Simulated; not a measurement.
Steps of a relaxation of `[OH][Al]1[CH2][SiH]1O` with RKS PBE0-D4/def2-TZVP.

```sh
$ dft run in.yaml --threads 4 --pin off --events-out ev --progress --plain --max-ram 10444MiB
```

```yaml
crystal:
  periodic: [false, false, false]
  atoms:
    - {symbol: O, position_ang: [-3.022844, 0.145708, 0.524617]}
    - {symbol: Al, position_ang: [-1.366890, -0.099715, 0.135785]}
    - {symbol: C, position_ang: [0.071679, 0.913480, -0.739095]}
    - {symbol: Si, position_ang: [0.900970, -0.655757, 0.010660]}
    - {symbol: O, position_ang: [2.259436, -0.520766, 1.006670]}
    - {symbol: H, position_ang: [-3.461764, -0.370269, 1.221481]}
    - {symbol: H, position_ang: [0.078815, 1.726140, 0.037550]}
    - {symbol: H, position_ang: [0.355248, 1.357631, -1.714531]}
    - {symbol: H, position_ang: [1.207924, -1.606981, -1.127492]}
    - {symbol: H, position_ang: [3.060525, -0.940470, 0.647355]}
basis:
  gaussian: {orbitals: def2-TZVP}
hamiltonian: {xc: pbe0, dispersion: d4}
relax: {f_tol: 0.005, max_steps: 150}
```

Positions (Å) and forces (eV/Å) along the path, 11 of 11 steps:

```xyz
10
step=1 energy=-19679.2638 eV
O    -3.023    0.146    0.525    0.306   -0.507    0.364
Al   -1.367   -0.100    0.136   -0.310    0.220    0.116
C     0.072    0.913   -0.739    0.145    0.114    0.050
Si    0.901   -0.656    0.011    0.461    0.281    0.121
O     2.259   -0.521    1.007   -0.239   -0.399   -0.854
H    -3.462   -0.370    1.221    0.341    0.385   -0.553
H     0.079    1.726    0.038    0.021   -0.325   -0.327
H     0.355    1.358   -1.715   -0.160   -0.254    0.547
H     1.208   -1.607   -1.127   -0.017    0.194    0.280
H     3.061   -0.940    0.647   -0.549    0.291    0.256
10
step=2 energy=-19679.3150 eV
O    -3.014    0.131    0.510    0.339   -0.167    0.068
Al   -1.355   -0.082    0.164   -0.286    0.123    0.035
C     0.072    0.914   -0.728    0.059   -0.048    0.085
Si    0.894   -0.645    0.013    0.366    0.207    0.179
O     2.249   -0.520    0.989   -0.330   -0.145   -0.442
H    -3.450   -0.375    1.199    0.053    0.093   -0.149
H     0.102    1.726    0.032    0.012   -0.118   -0.106
H     0.342    1.338   -1.701   -0.056   -0.072    0.157
H     1.206   -1.595   -1.105   -0.029    0.039    0.070
H     3.037   -0.941    0.629   -0.127    0.089    0.102
10
step=3 energy=-19679.3280 eV
O    -2.987    0.154    0.537   -0.024   -0.160    0.084
Al   -1.348   -0.069    0.173   -0.045    0.022    0.056
C     0.074    0.911   -0.725    0.006   -0.016    0.002
Si    0.894   -0.633    0.007   -0.030   -0.013    0.075
O     2.228   -0.513    0.978   -0.056   -0.006   -0.081
H    -3.443   -0.414    1.163    0.043    0.129   -0.107
H     0.126    1.721    0.028   -0.003    0.034    0.024
H     0.332    1.327   -1.697    0.015    0.030   -0.056
H     1.192   -1.599   -1.091    0.009   -0.015   -0.036
H     3.016   -0.935    0.630    0.086   -0.005    0.039
10
step=4 energy=-19679.3302 eV
O    -2.998    0.133    0.505    0.001   -0.098    0.102
Al   -1.346   -0.066    0.192   -0.032    0.019   -0.016
C     0.075    0.910   -0.716    0.005   -0.012   -0.012
Si    0.894   -0.635    0.016   -0.011    0.029    0.017
O     2.239   -0.510    0.968    0.024   -0.034   -0.047
H    -3.449   -0.396    1.166   -0.003    0.072   -0.082
H     0.130    1.724    0.033    0.007    0.009    0.014
H     0.329    1.322   -1.692   -0.003    0.013   -0.017
H     1.184   -1.599   -1.088   -0.014   -0.016   -0.011
H     3.025   -0.935    0.618    0.027    0.017    0.051
10
step=5 energy=-19679.3309 eV
O    -2.999    0.119    0.505    0.040   -0.051    0.043
Al   -1.345   -0.062    0.190   -0.133    0.030    0.076
C     0.074    0.917   -0.713    0.037   -0.034    0.003
Si    0.892   -0.630    0.017    0.020   -0.028   -0.019
O     2.243   -0.504    0.958    0.035   -0.001    0.018
H    -3.463   -0.400    1.162    0.017    0.039   -0.062
H     0.160    1.727    0.037   -0.036    0.025   -0.013
H     0.321    1.317   -1.695    0.009    0.044   -0.028
H     1.169   -1.599   -1.084    0.004   -0.031   -0.033
H     3.032   -0.936    0.626    0.006    0.006    0.015
10
step=6 energy=-19679.3322 eV
O    -2.997    0.122    0.506    0.040   -0.021    0.017
Al   -1.343   -0.060    0.198   -0.062    0.004    0.031
C     0.075    0.916   -0.713    0.017   -0.022   -0.017
Si    0.896   -0.632    0.017    0.003    0.009    0.002
O     2.248   -0.506    0.957    0.014   -0.007   -0.005
H    -3.467   -0.400    1.155   -0.011    0.014   -0.021
H     0.147    1.730    0.035   -0.004    0.001   -0.003
H     0.319    1.320   -1.694    0.004    0.021   -0.006
H     1.168   -1.604   -1.085   -0.001   -0.004   -0.010
H     3.038   -0.937    0.627    0.002    0.005    0.012
10
step=7 energy=-19679.3328 eV
O    -2.994    0.125    0.512    0.005   -0.008    0.004
Al   -1.341   -0.058    0.209   -0.012   -0.005    0.002
C     0.075    0.913   -0.713    0.010    0.013    0.013
Si    0.898   -0.632    0.018   -0.002    0.008   -0.007
O     2.254   -0.505    0.954    0.001    0.000   -0.002
H    -3.483   -0.402    1.142    0.000    0.009   -0.006
H     0.147    1.729    0.034   -0.003   -0.014   -0.003
H     0.318    1.321   -1.694   -0.003    0.002   -0.008
H     1.164   -1.606   -1.085    0.001   -0.003    0.006
H     3.045   -0.936    0.627    0.002   -0.002    0.000
10
step=8 energy=-19679.3327 eV rejected
O    -2.993    0.125    0.510   -0.010   -0.001    0.000
Al   -1.341   -0.063    0.209    0.024    0.008    0.000
C     0.077    0.911   -0.712   -0.031    0.011    0.006
Si    0.900   -0.633    0.019    0.003    0.006   -0.016
O     2.257   -0.504    0.953    0.000   -0.001    0.000
H    -3.488   -0.394    1.141   -0.001    0.000    0.001
H     0.147    1.726    0.036   -0.004   -0.009   -0.002
H     0.310    1.322   -1.694    0.016   -0.006    0.004
H     1.167   -1.606   -1.084   -0.001   -0.005    0.005
H     3.047   -0.936    0.625    0.003   -0.002    0.001
10
step=9 energy=-19679.3328 eV
O    -2.993    0.124    0.511   -0.003   -0.001    0.000
Al   -1.341   -0.060    0.210    0.003   -0.004    0.002
C     0.076    0.913   -0.713    0.000    0.001   -0.002
Si    0.900   -0.631    0.017   -0.003    0.002    0.001
O     2.256   -0.504    0.952    0.002    0.002   -0.001
H    -3.486   -0.399    1.142    0.001    0.003   -0.002
H     0.146    1.727    0.035    0.000   -0.005    0.000
H     0.315    1.323   -1.694    0.000    0.002    0.001
H     1.164   -1.609   -1.083    0.000    0.002    0.001
H     3.046   -0.937    0.626    0.000   -0.002    0.000
10
step=10 energy=-19679.3328 eV
O    -2.994    0.124    0.507    0.027   -0.004   -0.002
Al   -1.340   -0.063    0.213   -0.032    0.012   -0.002
C     0.075    0.911   -0.712   -0.002   -0.009    0.001
Si    0.901   -0.631    0.018    0.008    0.011   -0.001
O     2.260   -0.500    0.948   -0.005    0.000    0.000
H    -3.490   -0.393    1.140    0.000   -0.001    0.001
H     0.144    1.724    0.039   -0.001   -0.002    0.002
H     0.314    1.324   -1.692   -0.001   -0.002    0.002
H     1.165   -1.611   -1.081    0.000    0.000    0.001
H     3.048   -0.937    0.623    0.006   -0.005    0.000
10
step=11 energy=-19679.3329 eV
O    -2.993    0.124    0.508    0.004    0.000   -0.001
Al   -1.340   -0.062    0.212   -0.003    0.002   -0.001
C     0.075    0.912   -0.712   -0.001   -0.005   -0.003
Si    0.901   -0.630    0.018    0.001    0.001    0.000
O     2.260   -0.500    0.949    0.000    0.002   -0.001
H    -3.490   -0.394    1.140    0.000   -0.001    0.001
H     0.143    1.724    0.038   -0.001    0.002    0.002
H     0.314    1.324   -1.692    0.001    0.000    0.003
H     1.165   -1.610   -1.081    0.000    0.000    0.000
H     3.048   -0.939    0.624    0.000   -0.002    0.000
```

Run time 18 s (4 threads of an Intel Xeon 6975P-C on a shared host); peak host memory 0.49 GiB.
